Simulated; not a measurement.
Ionisation ladder of caesium, from Cs XLV to Cs LV. Each ion is in the ground configuration listed by NIST, and IE = E(next ion) - E(this ion), with E = 0 for the bare nucleus. Method: non-relativistic Kohn-Sham, LDA (Slater exchange, Perdew-Wang correlation), spin-unpolarised, spherical densities, point nucleus; relativity is left out, which matters for an element this heavy; computed with a radial shooting solver on a logarithmic mesh with Libxc functionals.

species    configuration  E (hartree)  IE, Delta-SCF (eV)  -e(HOMO) (eV)  HOMO  IE, NIST (eV)    kind  error (eV)
Cs XLV          [Ne] 3s1   -5700.2659              3350.5         3312.8    3s           3485  theory      -134.5
Cs XLVI             [Ne]   -5577.1372              7959.0         7841.4    2p           7989  theory       -30.0
Cs XLVII    [He] 2s2 2p5   -5284.6476              8195.7         8077.0    2p           8224  theory       -28.3
Cs XLVIII   [He] 2s2 2p4   -4983.4614              8434.1         8314.6    2p           8484  theory       -49.9
Cs XLIX     [He] 2s2 2p3   -4673.5124              8674.0         8553.9    2p           8726  theory       -52.0
Cs L        [He] 2s2 2p2   -4354.7478              8914.8         8794.3    2p           9350  theory      -435.2
Cs LI       [He] 2s2 2p1   -4027.1363              9155.2         9035.2    2p           9629  theory      -473.8
Cs LII          [He] 2s2   -3690.6871              9492.1         9393.7    2s           9974  theory      -481.9
Cs LIII         [He] 2s1   -3341.8589              9678.4         9589.1    2s        10208.8  theory      -530.4
Cs LIV              [He]   -2986.1859               40246          39834    1s        41861.1  theory     -1614.8
Cs LV                1s1   -1507.1641               41012          40652    1s        42913.1  theory     -1901.1

Reference values: NIST Atomic Spectra Database (exp. = measured, semi-emp. = semi-empirical, theory = theoretical value adopted there). The ionisation energy per charge of the ion left behind rises most, in proportion, at Cs LIV ([He]), from 182.61 to 745.30 eV. Relativity is left out here, which matters for elements this heavy. Spin polarisation and multiplet splitting are left out, so open shells lie too high by an amount that depends on their filling.

Beside tabulated values, note that spin-unpolarised runs miss the spin-polarisation part of the exchange energy of open shells.

Timing: 11 timed runs behind this took 0.01 to 0.04 s of wall time each (median 0.03 s), on one thread (processor not recorded).
